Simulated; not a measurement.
Reactions of FGeH₅OSi₂, SMILES `F[SiH]1[O][GeH]1[SiH3]`.

Calculated with an electronic-structure code (gas phase, PBE0-D4/def2-TZVP geometries, no zero-point term in ΔE). CCSD(T)/CBS is the MP2 limit (def2-TZVPP, def2-QZVPP) plus CCSD(T) − MP2 in def2-TZVPP, frozen cores. This one scheme is used for every species, atoms too. No spin–orbit coupling; open shells (•) take unrestricted orbitals. Spin–orbit coupling would lower the free atoms: a little for F, O, Si; clearly for Ge. Elements past krypton have def2 core potentials. For Ge, Sn outer-core shells are correlated without core-valence functions, so the limit isn't a true one: a few kJ/mol of doubt a bond, and 10 to 20 or more in all where bonds break to atoms. Scalar relativity is left out up to krypton. Each species was taken in one conformer, which may not be the lowest.

| reaction | CCSD(T)/CBS(def2) (kcal/mol) |
| --- | --- |
| `F[Si@H]1[O][Ge@H]1[SiH3]` + H₂ → `F[SiH]1[O][GeH2]1` + SiH₄ | 1.6 |
| `F[Si@H]1[O][Ge@H]1[SiH3]` + `N[SiH](Cl)Cl` → `[SiH3]N[SiH](Cl)Cl` + `F[SiH]1[O][GeH2]1` | -6.7 |
| `F[Si@H]1[O][Ge@H]1[SiH3]` + `C[SiH](N)O` → `C[SiH](N)O[SiH3]` + `F[SiH]1[O][GeH2]1` | -19.0 |
| `F[Si@H]1[O][Ge@H]1[SiH3]` + `B[SiH2]N` → `B[SiH2]N[SiH3]` + `F[SiH]1[O][GeH2]1` | -6.7 |
| `F[Si@H]1[O][Ge@H]1[SiH3]` + `O[SiH]` → `[SiH]O[SiH3]` + `F[SiH]1[O][GeH2]1` | -16.0 |
| `F[Si@H]1[O][Ge@H]1[SiH3]` → F• + Ge• + 5 H• + O• + 2 Si• | ? |
| `F[Si@H]1[O][Ge@H]1[SiH3]` → `F[SiH]1[O][GeH2]1` + `[SiH2]` | ? |
| `F[Si@H]1[O][Ge@H]1[SiH3]` + `[OH][SnH]([F])[F]` → `[F][SnH]([F])[O][SiH3]` + `F[SiH]1[O][GeH2]1` | ? |
| `F[Si@H]1[O][Ge@H]1[SiH3]` + `C#[C][GeH3]` → `C#[C][GeH2][SiH3]` + `F[SiH]1[O][GeH2]1` | 1.9 |

Fill in the missing values. (Estimate.)

The program gave: `F[Si@H]1[O][Ge@H]1[SiH3]` → F• + Ge• + 5 H• + O• + 2 Si•: +781.0 kcal/mol; `F[Si@H]1[O][Ge@H]1[SiH3]` → `F[SiH]1[O][GeH2]1` + `[SiH2]`: +62.7 kcal/mol; `F[Si@H]1[O][Ge@H]1[SiH3]` + `[OH][SnH]([F])[F]` → `[F][SnH]([F])[O][SiH3]` + `F[SiH]1[O][GeH2]1`: -17.6 kcal/mol.

Largest T1 diagnostic: 0.016, for `O[SiH]`.

Wall-clock times of runs on species here (2 to 14 atoms): PBE0-D4/def2-TZVPP single point (17 runs), 0.05 to 4.7 s each on 2 to 4 threads, plus one NVIDIA H100 GPU for one of the runs; PBE0-D4/def2-TZVP vibrational analysis (14 runs), 0.15 s to 2.9 min each on 2 to 4 threads. They ran on various AMD EPYC and Arm Neoverse processors (where recorded). Some hosts and some GPUs were shared, so the times are rough. The program was a development build.
